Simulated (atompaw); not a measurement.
**Plane-wave convergence, PAW (atompaw) potential for actinium (Ac)**

| Quantity | Value |
| --- | --- |
| Element | actinium (Ac) |
| Generator | atompaw 4.2.0.5 |
| Type | PAW |
| Functional | LDA (PW92) |
| Relativity | scalar-relativistic |
| Frozen core | [Xe] 4f14 5d10 |
| Valence charge | 11 |
| Reference configuration | 6s2 6p6 6d2 7s1 7p0 |
| Partial waves | 6s (bound): rc 2.10 bohr; 7s (bound): rc 3.00 bohr; 6p (bound): rc 3.00 bohr; 7p (bound, empty): rc 3.00 bohr; 6d (bound): rc 3.00 bohr; 6d channel at 2.05 Ry: rc 3.00 bohr; 5f channel at 0.45 Ry: rc 3.00 bohr |
| Local potential | bessel scheme, radius 2.85 bohr |
| Core correction | smooth core density matched at 2.30 bohr |
| Augmentation charge | besselshape compensation charge, radius 2.35 bohr; PAW radius 3.00 bohr; waves and projectors: custom polynom2 7 10 vanderbiltortho |

The pseudo-atom Hamiltonian at the reference potential is diagonalised in spherical Bessel functions j_l(qr) that vanish at 20 bohr, with q² up to the cutoff. All-electron valence levels (Ry): 6s -2.9424, 7s -0.2801, 6p -1.4355, 7p -0.0841, 6d -0.1450.

Task: How do the lowest levels (Ry) of each channel move with the cutoff, and are there ghosts?

Result:

```
cutoff (Ry)     s #1     s #2     p #1     p #2    p #3     d #1    d #2    f #1  Σ f·Δε (mRy)
          8  -2.9411  -0.2793  -1.4222  -0.0826  0.0499  -0.1383  0.0461  0.0874          96.3
         12  -2.9418  -0.2796  -1.4307  -0.0835  0.0495  -0.1439  0.0453  0.0874          32.5
         15  -2.9422  -0.2799  -1.4326  -0.0837  0.0495  -0.1440  0.0453  0.0874          19.7
         21  -2.9424  -0.2800  -1.4346  -0.0839  0.0494  -0.1447  0.0452  0.0874           6.1
         30  -2.9424  -0.2801  -1.4352  -0.0840  0.0494  -0.1448  0.0452  0.0874           1.9
         40  -2.9424  -0.2801  -1.4353  -0.0840  0.0494  -0.1449  0.0452  0.0874           1.0
         45  -2.9425  -0.2801  -1.4354  -0.0840  0.0494  -0.1449  0.0452  0.0874           0.6
         55  -2.9425  -0.2801  -1.4354  -0.0840  0.0494  -0.1449  0.0452  0.0874           0.3
        400  -2.9425  -0.2801  -1.4355  -0.0840  0.0494  -0.1450  0.0452  0.0874           0.0
```

Result: no extra level below or beside the all-electron valence levels (s, p, d, f tested); 10 mRy is reached at 18 Ry and 1 mRy at 45 Ry.

The atompaw run behind this took 19 s of wall time on one thread (processor not recorded).
